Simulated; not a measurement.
Reactions of CH₄FInOS (`C[O][In]([F])[SH]`).

Isolated molecules relaxed with PBE0-D4/def2-TZVP; ΔE leaves out vibrations. CCSD(T)/CBS is the MP2 limit (def2-TZVPP, def2-QZVPP) plus CCSD(T) − MP2 in def2-TZVPP, frozen cores. This one scheme is used for every species, atoms too. No spin–orbit coupling; open shells (•) take unrestricted orbitals. Spin–orbit coupling would lower the free atoms: a little for F. def2 core potentials past Kr. For Ga, Ge, I, In outer-core shells are correlated without core-valence functions, so the limit isn't a true one: a few kJ/mol of doubt a bond, and 10 to 20 or more in all where bonds break to atoms. Scalar relativity is left out up to krypton. One conformer a species, not always the lowest.

```json
{"reaction": "`C[O][In]([F])[SH]` + `CC(C)[O][GaH][Cl]` → `C[O][In]([SH])[O]C(C)C` + `[F][GaH][Cl]`", "HF/CBS(def2) (kcal/mol)": "2.2", "CCSD(T)/CBS(def2) (kcal/mol)": "0.9"}
{"reaction": "`C[O][In]([F])[SH]` → F• + `C[O][In][SH]`•", "HF/CBS(def2) (kcal/mol)": "72.9", "CCSD(T)/CBS(def2) (kcal/mol)": "113.3"}
{"reaction": "`C[O][In]([F])[SH]` → `[CH2]` (triplet) + `[OH][In]([F])[SH]`", "HF/CBS(def2) (kcal/mol)": "56.3", "CCSD(T)/CBS(def2) (kcal/mol)": "88.8"}
{"reaction": "`C[O][In]([F])[SH]` + `NBCN` → `CNBCN` + `[OH][In]([F])[SH]`", "HF/CBS(def2) (kcal/mol)": "-5.7", "CCSD(T)/CBS(def2) (kcal/mol)": "-7.8"}
{"reaction": "`C[O][In]([F])[SH]` + H₂ → `[F][InH][SH]` + CH₃OH", "HF/CBS(def2) (kcal/mol)": "-7.2", "CCSD(T)/CBS(def2) (kcal/mol)": "-0.8"}
{"reaction": "`C[O][In]([F])[SH]` + CH₃OH → `C[O][In]([SH])[O]C` + H–F", "HF/CBS(def2) (kcal/mol)": "13.6", "CCSD(T)/CBS(def2) (kcal/mol)": "7.8"}
{"reaction": "`C[O][In]([F])[SH]` + NH₃ → `C[O][In]([NH2])[F]` + H₂S", "HF/CBS(def2) (kcal/mol)": "20.6", "CCSD(T)/CBS(def2) (kcal/mol)": "19.0"}
{"reaction": "`C[O][In]([F])[SH]` + `[GeH3][I]` → `[F][InH][SH]` + `C[O][GeH2][I]`", "HF/CBS(def2) (kcal/mol)": "-4.4", "CCSD(T)/CBS(def2) (kcal/mol)": "-2.1"}
{"reaction": "`C[O][In]([F])[SH]` + CH₄ → `C[O][In]([CH3])[SH]` + H–F", "HF/CBS(def2) (kcal/mol)": "22.3", "CCSD(T)/CBS(def2) (kcal/mol)": "16.0"}
{"reaction": "`C[O][In]([F])[SH]` + H–F → `[F][In]([F])[SH]` + CH₃OH", "HF/CBS(def2) (kcal/mol)": "-11.5", "CCSD(T)/CBS(def2) (kcal/mol)": "-5.8"}
```

Largest T1 diagnostic: 0.021, for `C[O][In][SH]`•.

Wall-clock times of runs on species here (2 to 19 atoms): PBE0-D4/def2-TZVPP single point (22 runs), 0.05 to 9 s each on 2 to 4 threads, plus one NVIDIA H100 GPU for 4 of the runs; CCSD(T)/def2-TZVPP single point (22 runs), 0.1 s to 11 min each on 2 to 4 threads, plus one NVIDIA H100 GPU for 7 of the runs; MP2/def2-QZVPP single point (13 runs), 4.4 to 59 s each on 2 to 4 threads, plus one NVIDIA H100 GPU for 5 of the runs; PBE0-D4/def2-TZVP vibrational analysis (18 runs), 0.15 s to 6.6 min each on 2 to 4 threads, plus one NVIDIA H100 GPU for 3 of the runs. They ran on various AMD EPYC, Arm Neoverse and Intel Xeon processors (where recorded). Some hosts and some GPUs were shared, so the times are rough. The program was a development build.
